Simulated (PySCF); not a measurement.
Metal series [M(H2O)6]3+, each in one or more spin states. All species are isolated molecules in the gas phase. One relaxed conformer stands for each flexible species; it need not be the lowest. Multiplicities are imposed; where one is given, others were not computed.

The HOMO–LUMO gap from two functionals at the same geometries (r2SCAN-D4/def2-SVP), both in PySCF: PBE-D3(BJ)/def2-TZVP and B3LYP-D3(BJ)/def2-TZVP. B3LYP has the VWN-RPA correlation part, as in Gaussian. 

```
species                                PBE-D3(BJ)/def2-TZVP (eV)
-------------------------------------  -------------------------
M = Sc, multiplicity 1 ([Sc(H2O)6]3+)                       5.54
M = Rh, multiplicity 1 ([Rh(H2O)6]3+)                       2.51
M = Ir, multiplicity 1 ([Ir(H2O)6]3+)                       3.06
```

Question: What does B3LYP-D3(BJ)/def2-TZVP give for each?

Answer: 
- M = Sc, multiplicity 1 ([Sc(H2O)6]3+): 7.97
- M = Rh, multiplicity 1 ([Rh(H2O)6]3+): 5.14
- M = Ir, multiplicity 1 ([Ir(H2O)6]3+): 5.50
Over these rows, drawn at random from the members with no instability flagged (it was tested for open shells, ions and some series alone), PBE minus B3LYP-D3(BJ): mean -2.50 eV, from -2.63 eV to -2.43 eV.
